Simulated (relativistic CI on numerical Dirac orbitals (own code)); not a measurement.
**Electric-dipole lines of Pa²⁶⁺**

Calculated at this level of theory: Dirac-Coulomb-Breit CI, KLI orbitals optimised for each configuration, model QED, unscaled Slater integrals (own radial code, finite nucleus).

Configuration list (outside the closed core [Kr] 4d10): 4f¹⁴5s²5p³, 4f¹⁴5s5p⁴, 4f¹⁴5s²5p²5d, 4f¹⁴5s5p³5d, 4f¹⁴5s²5p²5f, 4f¹³5s²5p⁴, 4f¹⁴5s5p³5f, 4f¹⁴5s²5p²5g, 4f¹⁴5p⁴5d, 4f¹⁴5s²5p²6s, 4f¹⁴5s5p²5d², 4f¹⁴5s5p³5g, 4f¹⁴5s²5p5d5f, 4f¹⁴5s²5p²6p, 4f¹³5s²5p³5d, 4f¹⁴5p⁴6s, 4f¹⁴5s5p³6s, 4f¹⁴5s5p²5d6s, 4f¹⁴5s²5p²6d, 4f¹⁴5s²5p5f6s, 4f¹⁴5p⁵, 4f¹³5p⁶, 4f¹⁴5s²5p5d², 4f¹⁴5s²5d³, 4f¹⁴5s5p5d³, 4f¹⁴5s²5d²5f, 4f¹⁴5s5p5d²5f, 4f¹⁴5p³5d², 4f¹⁴5p²5d³, 4f¹⁴5p²5d²5f, 4f¹³5p⁴5d², 4f¹⁴5s²5p5f², 4f¹⁴5s²5d5f², 4f¹⁴5s5p5d5f², 4f¹⁴5s²5f³, 4f¹⁴5s5p5f³, 4f¹⁴5s²5p5d6s, 4f¹⁴5s²5d²6s, 4f¹⁴5s5p5d²6s, 4f¹⁴5s²5d5f6s, 4f¹⁴5s5p5d5f6s, 4f¹⁴5p⁴5f, 4f¹³5p⁵5f, 4f¹⁴5s5p²5d5f, 4f¹⁴5p²5d5f², 4f¹⁴5s²5p6s², 4f¹⁴5s²5d6s², 4f¹⁴5s5p5d6s², 4f¹⁴5s²5f6s², 4f¹⁴5s5p5f6s². Double excitations out of closed p, d and f shells are left out; levels of such configurations are missing from the list, as are those of other unlisted configurations, and high levels can miss mixing partners. These lack a partner that the ground configuration has and come out too high: 4f¹³5s²5p³5d, 4f¹⁴5s²5p²5g, 4f¹⁴5s5p³5g, 4f¹⁴5s²5p²6p, 4f¹⁴5s²5p²6d.

| λ vac (Å) | Lower | Upper | A (s⁻¹) | log gf | S velocity/length |
| --- | --- | --- | --- | --- | --- |
| 71.167 | 4f¹⁴5s²5p²5d ²D3/2 [5] | 4f¹⁴5s²5p5d² ²D°3/2 [79] | 1.61e+12 | 0.69 | 1.00 |
| 72.171 | 4f¹⁴5s²5p²5d ²D5/2 [6] | 4f¹⁴5s²5p5d² ²P°3/2 [90] | 1.27e+12 | 0.60 | 1.00 |
| 72.304 | 4f¹⁴5s²5p³ ²P°3/2 [1] | 4f¹⁴5s²5p²5d ⁴P3/2 [18] | 7.81e+11 | 0.39 | 0.98 |
| 72.317 | 4f¹⁴5s²5p²5d ²D5/2 [6] | 4f¹⁴5s²5p5d² ²F°7/2 [89] | 1.12e+12 | 0.85 | 1.00 |
| 72.691 | 4f¹⁴5s²5p³ ⁴S°3/2 [2] | 4f¹⁴5s²5p²5d ²D3/2 [35] | 8.72e+11 | 0.44 | 0.98 |
| 72.728 | 4f¹⁴5s²5p²5d ²D5/2 [6] | 4f¹⁴5s²5p5d² ⁴D°5/2 [87] | 1.33e+12 | 0.80 | 1.00 |
| 72.751 | 4f¹⁴5s²5p³ ²P°3/2 [1] | 4f¹⁴5s²5p²5d ²D5/2 [16] | 1.16e+12 | 0.74 | 0.98 |
| 73.439 | 4f¹⁴5s²5p³ ²D°5/2 [3] | 4f¹⁴5s²5p²5d ²F7/2 [39] | 9.49e+11 | 0.79 | 0.98 |
| 74.505 | 4f¹⁴5s²5p²5d ²D5/2 [16] | 4f¹⁴5s²5p5d² ²G°7/2 [184] | 1.18e+12 | 0.90 | 0.99 |
| 74.538 | 4f¹⁴5s5p⁴ ⁴P5/2 [7] | 4f¹⁴5s5p³5d ⁴D°7/2 [98] | 7.15e+11 | 0.68 | 1.00 |
| 86.212 | 4f¹⁴5s²5p²5d ²F5/2 [11] | 4f¹⁴5s²5p²5f ⁴G°7/2 [122] | 6.13e+11 | 0.74 | 0.98 |
| 87.739 | 4f¹⁴5s²5p²5d ²D3/2 [5] | 4f¹⁴5s²5p²5f ²F°5/2 [54] | 7.87e+11 | 0.74 | 0.98 |
| 93.652 | 4f¹⁴5s²5p²5d ⁴D7/2 [15] | 4f¹⁴5s²5p²5f ⁴G°9/2 [121] | 5.62e+11 | 0.87 | 0.98 |
| 94.628 | 4f¹⁴5s²5p³ ²D°5/2 [3] | 4f¹⁴5s5p⁴ ²D5/2 [27] | 4.51e+11 | 0.56 | 0.97 |
| 94.705 | 4f¹⁴5s²5p²5d ²D5/2 [23] | 4f¹⁴5s²5p²5f ²G°7/2 [156] | 9.98e+11 | 1.03 | 0.97 |
| 95.687 | 4f¹⁴5s²5p²5d ²F7/2 [22] | 4f¹⁴5s²5p²5f ²G°9/2 [149] | 7.37e+11 | 1.01 | 0.97 |
| 99.202 | 4f¹⁴5s²5p³ ²P°3/2 [8] | 4f¹⁴5s²5p²5d ²D5/2 [67] | 8.57e+11 | 0.88 | 0.97 |
| 99.608 | 4f¹⁴5s5p⁴ ⁴P5/2 [7] | 4f¹⁴5s5p³5d ⁴D°7/2 [65] | 4.33e+11 | 0.71 | 0.98 |
| 100.30 | 4f¹⁴5s²5p³ ⁴S°3/2 [2] | 4f¹⁴5s²5p²5d ²D5/2 [23] | 6.01e+11 | 0.74 | 0.97 |
| 103.44 | 4f¹⁴5s²5p³ ²D°5/2 [3] | 4f¹⁴5s²5p²5d ²F7/2 [22] | 4.28e+11 | 0.74 | 0.98 |

Terms are leading LS components. Brackets give the number of a level in order of energy, since labels repeat. The list gives strong lines, with weight on those to low levels, among the lowest 400 of 10163 levels, so that lines to higher ones, which can be the strongest, are missing. Levels whose partners in the same complex of configurations lie outside the list can be far off, and so can their lines. Rates are taken at the computed energies, electric ones in the length gauge. A velocity-to-length ratio far from 1 marks an uncertain rate.

At this charge energies of transitions that change n are usually good to better than 1 %, and those within a shell (Δn = 0) to a few per cent.

LS names give the leading component of a level, which can be under half, so a name can repeat, a term be missing and a line seem to break the LS rules.

Cost: the calculation behind this needed 14 s (wall time) on one thread of Arm Neoverse V2. The host was shared with other jobs, which can slow a run.
